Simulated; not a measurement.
Ba III, configuration [Xe] (the NIST ground configuration).

Calculated with a radial shooting solver on a logarithmic mesh with Libxc functionals: non-relativistic Kohn-Sham, LDA (Slater exchange, Perdew-Wang correlation), spin-polarised, spherical densities, point nucleus; relativity is left out, which matters for an element this heavy.

Energy parts (Ry):
| part | energy |
|---|---|
| total | -15759.0633 |
| kinetic | 15751.3756 |
| electron-nucleus | -37286.7614 |
| Hartree | 6146.8957 |
| exchange-correlation | -370.5732 |

Orbitals (lengths in bohr, moments of r in powers of bohr):
orbital  occ.  eigenvalue (Ry)      <r>
1s          2        -2612.391  0.02715
2s          2        -402.5921   0.1165
2p          6        -380.1002  0.09904
3s          2        -85.62112   0.3068
3p          6        -75.97615   0.2967
3d         10        -57.96030   0.2672
4s          2        -17.41341   0.7043
4p          6        -13.89428   0.7287
4d         10         -7.76318   0.7962
5s          2         -3.19890    1.696
5p          6         -2.27294    1.912

The highest occupied level is 5p at -30.925 eV. Summed over all electrons, <r^2> = 45.11 bohr^2, which gives a Langevin (diamagnetic) susceptibility term of -35.7 x 10^-6 cm^3/mol.

Timing: the calculation behind this took 0.31 s of wall time on one thread (processor not recorded).
